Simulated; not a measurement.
Excited configurations of the radium ion Ra3+: one electron is placed in a higher orbital outside [Hg] 6p4. The ground configuration is [Hg] 6p5. All-electron calculation, scalar-relativistic Kohn-Sham, LDA (Slater exchange, Perdew-Wang correlation), spin-polarised, spherical densities, point nucleus; open shells are filled with parallel spins first (spin-orbit coupling, left out, can overturn this in heavy ions). Program: a radial shooting solver on a logarithmic mesh with Libxc functionals. Excitation = E - E(ground); binding = E(ion) - E, where the ion is the core of charge +4; n* = 4/sqrt(2 binding) in atomic units, and the quantum defect is n - n*.

| outer orbital | excitation (eV) | binding (eV) | n* | quantum defect | eigenvalue (eV) | <r> (bohr) |
|---|---|---|---|---|---|---|
| 6d | 18.123 | 26.022 | 2.892 | 3.108 | -22.148 | 2.741 |
| 6f | 31.352 | 12.793 | 4.125 | 1.875 | -10.975 | 5.001 |
| 7s | 19.045 | 25.100 | 2.945 | 4.055 | -22.240 | 3.449 |
| 7p | 24.503 | 19.641 | 3.329 | 3.671 | -17.391 | 4.139 |
| 7d | 30.445 | 13.699 | 3.986 | 3.014 | -12.107 | 5.513 |
| 7f | 35.703 | 8.442 | 5.078 | 1.922 | -7.415 | 8.431 |

The Delta-SCF ionisation energy is 44.145 eV (NIST Atomic Spectra Database: 41 eV, theoretical). Self-interaction in the functional shifts the binding energies and quantum defects, so they are the method's values and not measured ones. Open shells are spherical and high-spin; term and fine-structure splittings are not resolved. Spin-orbit splitting is averaged out at the scalar-relativistic level.

Run times: 8 timed runs behind this took 0.33 to 0.37 s of wall time each (median 0.36 s), on one thread (processor not recorded).
